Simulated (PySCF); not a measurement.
**Fine-structure interval of Es⁸⁰⁺ by level of theory**

Es⁸⁰⁺ [Ar] 3d1 [3d3/2^1, M_J = 3/2] → Es⁸⁰⁺ [Ar] 3d1 [3d5/2^1, M_J = 5/2], as a difference of total energies. Calculation: PySCF 2.14, in an even-tempered Gaussian basis (14 s from 33 bohr⁻², ratio 2.8; 13 p from 43 bohr⁻², ratio 2.8; 8 d from 43 bohr⁻², ratio 2.8; 3 f from 130 bohr⁻², ratio 3); the two-component X2C-1e Hamiltonian. Correlated levels: [Ne] frozen; the 70 highest virtual spinors dropped. "Screened" scales the spin-orbit matrix elements by Boettger's factors to mimic the two-electron term; Breit and QED terms are absent.

| method | fine-structure interval (cm⁻¹) |
| --- | --- |
| GHF (screened spin-orbit) | 2421800 |
| GMP2 (screened spin-orbit) | 2423200 |
| GHF (bare spin-orbit) | 2699300 |
